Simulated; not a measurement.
Mulliken charges of `FBOCF` from r2SCAN/def2-TZVPP (PBE0-D4/def2-TZVP geometry).

```tsv
atom	x (Å)	y (Å)	z (Å)	charge (e)
F1	-1.732	-1.845	0.245	-0.242
B2	-1.109	-0.713	-0.013	0.383
O3	0.178	-0.609	0.388	-0.277
C4	0.918	0.526	0.096	0.288
F5	1.602	0.329	-1.068	-0.221
H6	-1.685	0.178	-0.565	-0.035
H7	0.275	1.402	-0.038	0.048
H8	1.644	0.675	0.897	0.056
```

Question: By hand: the dipole of these point charges (1 e Å = 4.8032 D).

Answer: Σ q r = (0.020, 0.520, 0.160) e Å, of length 0.544 e Å = 2.61 D.

Question: How does the dipole of the full density compare? (An estimate is asked.)

Answer: the program gave: (-0.005, 0.408, 0.168) e Å, 2.12 D; the point charges give 1.23 times that, at 6° from its direction.

Point charges leave out the atoms' own dipoles, such as those of lone pairs, and Mulliken's split depends on the basis, so the two needn't agree.

Wall times of runs on this molecule (8 atoms): PBE0-D4/def2-TZVPP single point, 4.8 s; PBE0-D4/def2-TZVP relaxation, 43 s; PBE0-D4/def2-TZVP vibrational analysis, 2.9 min. They ran on 2 threads of Arm Neoverse N1. The hosts were shared with other jobs. The program was a development build.
